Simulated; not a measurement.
`CB1CN1[SiH3]` → `CB1CN1` + `[SiH2]`  (silylene loss)

Program: an electronic-structure code. Geometries: PBE0-D4/def2-TZVP. ΔE: electronic, gas phase. CBS: MP2 limit from def2 TZ/QZ plus the TZ coupled-cluster correction, frozen cores. This one scheme is used for every species. DFT in def2-TZVPP. B3LYP here is the variant with VWN-RPA as its local correlation; programs differ in this.

```json
{"level": "r2SCAN-D4", "ΔE (kJ/mol)": "327.3", "difference from CCSD(T)/CBS": "18.1"}
{"level": "B3LYP-D4", "ΔE (kJ/mol)": "305.6", "difference from CCSD(T)/CBS": "-3.6"}
{"level": "ωB97X-V", "ΔE (kJ/mol)": "316.6", "difference from CCSD(T)/CBS": "7.4"}
{"level": "ωB97M-V", "ΔE (kJ/mol)": "302.0", "difference from CCSD(T)/CBS": "-7.2"}
{"level": "B2PLYP", "ΔE (kJ/mol)": "305.9", "difference from CCSD(T)/CBS": "-3.3"}
{"level": "PBE", "ΔE (kJ/mol)": "294.2", "difference from CCSD(T)/CBS": "-15.0"}
{"level": "B3LYP", "ΔE (kJ/mol)": "291.8", "difference from CCSD(T)/CBS": "-17.4"}
{"level": "HF/def2-TZVPP", "ΔE (kJ/mol)": "302.3", "difference from CCSD(T)/CBS": "-6.9"}
{"level": "MP2/def2-TZVPP", "ΔE (kJ/mol)": "325.8", "difference from CCSD(T)/CBS": "16.6"}
{"level": "SCS-MP2/def2-TZVPP", "ΔE (kJ/mol)": "315.6", "difference from CCSD(T)/CBS": "6.4"}
{"level": "CCSD(T)/def2-TZVPP", "ΔE (kJ/mol)": "302.8", "difference from CCSD(T)/CBS": "-6.4"}
{"level": "MP2/def2-QZVPP", "ΔE (kJ/mol)": "329.9", "difference from CCSD(T)/CBS": "20.7"}
{"level": "SCS-MP2/def2-QZVPP", "ΔE (kJ/mol)": "319.9", "difference from CCSD(T)/CBS": "10.7"}
{"level": "HF/CBS(def2)", "ΔE (kJ/mol)": "304.0", "difference from CCSD(T)/CBS": "-5.2"}
{"level": "MP2/CBS(def2)", "ΔE (kJ/mol)": "332.1", "difference from CCSD(T)/CBS": "22.9"}
{"level": "CCSD/CBS(def2)", "ΔE (kJ/mol)": "305.7", "difference from CCSD(T)/CBS": "-3.5"}
{"level": "CCSD(T)/CBS", "ΔE (kJ/mol)": "309.2", "difference from CCSD(T)/CBS": "0"}
```

Largest T1 diagnostic among the species: 0.014.

From PBE to PBE0 (25 % exact exchange), in def2-TZVPP and without D4, ΔE moves by +12.1 kJ/mol. The D4 term adds +13.8 kJ/mol with B3LYP and +7.7 kJ/mol with PBE0; it sums over pairs of atoms, weighted by their polarisabilities, and B3LYP, whose exchange is more repulsive, gets the larger term.

CCSD(T)/CBS has its own doubt, a few kJ/mol and more with outer-core shells, so smaller differences from it don't rank the levels.

Wall-clock times of runs on species here (3 to 13 atoms): CCSD(T)/def2-QZVPP single point, 2.1 s on 2 threads; r2SCAN-D4/def2-TZVPP single point (3 runs), 0.55 to 5 s each on 2 to 4 threads; B97M-V/def2-TZVPP single point (2 runs), 0.65 to 11 s each on 2 threads; wB97M-V/def2-TZVPP single point (3 runs), 0.85 to 12 s each on 2 to 4 threads; MP2/def2-QZVPP single point (2 runs), 18 to 26 s each on 2 to 4 threads; CCSD(T)/def2-TZVPP single point (3 runs), 0.35 to 90 s each on 2 to 4 threads. They ran on Arm Neoverse V1 or Intel Xeon at 2.6 GHz (where recorded). Some hosts were shared, and the program was a development build.
